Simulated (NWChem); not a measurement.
System: CH7BO; SMILES of its parts BC.O

Input file for NWChem:

```
start job
memory heap 200 mb stack 900 mb global 1100 mb
geometry units angstroms noautosym nocenter noautoz
  B      0.717618     0.156784     0.025070
  H      1.398260    -0.062083    -0.946771
  H      1.276526    -0.022123     1.086157
  C     -0.309342     1.373997    -0.052296
  H     -1.016617     1.423272     0.790298
  H     -0.893487     1.396503    -0.981695
  H      0.262350     2.312771    -0.017281
  O     -0.324719    -1.287227    -0.036937
  H     -0.876961    -1.263568     0.764194
  H      0.274276    -2.046230     0.070333
end
basis spherical
  B library pcsseg-1
  H library pcsseg-1
  C library pcsseg-1
  O library pcsseg-1
end
dft
  xc xpbe96 cpbe96
  iterations 150
end
property
  shielding
end
task dft property
```

Structure relaxed at the B3LYP/6-31G* (spherical d) level.

GIAO values for the isolated, static molecule; σ is the absolute isotropic shielding, δ = σ(reference) − σ with the isolated reference molecule computed at the same levels (11B: boron trifluoride, 13C: tetramethylsilane, 1H: tetramethylsilane, 17O: water).

Atoms are numbered as in the input.

Question: What results follow from this input? (PBE/pcSseg-1, GIAO.) Quantities: δ B1 (ppm); δ H2 (ppm); δ H3 (ppm); δ C4 (ppm); δ O8 (ppm); δ H9 (ppm); δ H10 (ppm).

Answer: 
```yaml
"δ B1 (ppm)": 3.2
"δ H2 (ppm)": 4.23
"δ H3 (ppm)": 4.19
"δ C4 (ppm)": 5.2
"δ O8 (ppm)": 44.1
"δ H9 (ppm)": 1.95
"δ H10 (ppm)": 2.82
```
